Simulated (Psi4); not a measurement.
silene (CH4Si), singlet, at a GFN2-xTB geometry. Base run: Psi4 with CAM-B3LYP/def2-TZVPD.

Psi4 was given this input:
```
memory 2 GB

molecule mol {
0 1
  C    -1.183747   -0.061877   -0.031705
  Si    0.560771    0.029313    0.015020
  H    -1.808395    0.813545   -0.086548
  H    -1.715822   -0.997763   -0.007844
  H     1.449146   -1.124808    0.089201
  H     1.326756    1.269910   -0.014852
}

set basis def2-tzvpd
set reference rks

energy('cam-b3lyp')
print_variables()
```

The base run was repeated with changes; each row names its change, and settings that it needs were set with it.

| change | ΔE vs base (µEh) | basis functions | orbitals kept | dipole (D) | SCF cycles |
|---|---|---|---|---|---|
| base | 0.0 | 116 | 116 | 0.91 | 9 |
| s_orthogonalization = symmetric | 0.0 | 116 | 116 | 0.91 | 9 |
| s_orthogonalization = partialcholesky | 0.0 | 116 | 116 | 0.91 | 9 |
| s_tolerance = 1e-5 (with s_orthogonalization canonical) | 0.0 | 116 | 116 | 0.91 | 9 |
| s_tolerance = 1e-3 (with s_orthogonalization canonical) | 85.5 | 116 | 112 | 0.91 | 9 |
| s_tolerance = 1e-2 (with s_orthogonalization canonical) | 2133 | 116 | 105 | 0.91 | 9 |
| s_tolerance = 1e-4 (with s_orthogonalization canonical) | 22.0 | 116 | 115 | 0.91 | 9 |
| s_tolerance = 1e-6 (with s_orthogonalization canonical) | 0.0 | 116 | 116 | 0.91 | 9 |
| puream = off | -1141 | 128 | 128 | 0.91 | 8 |
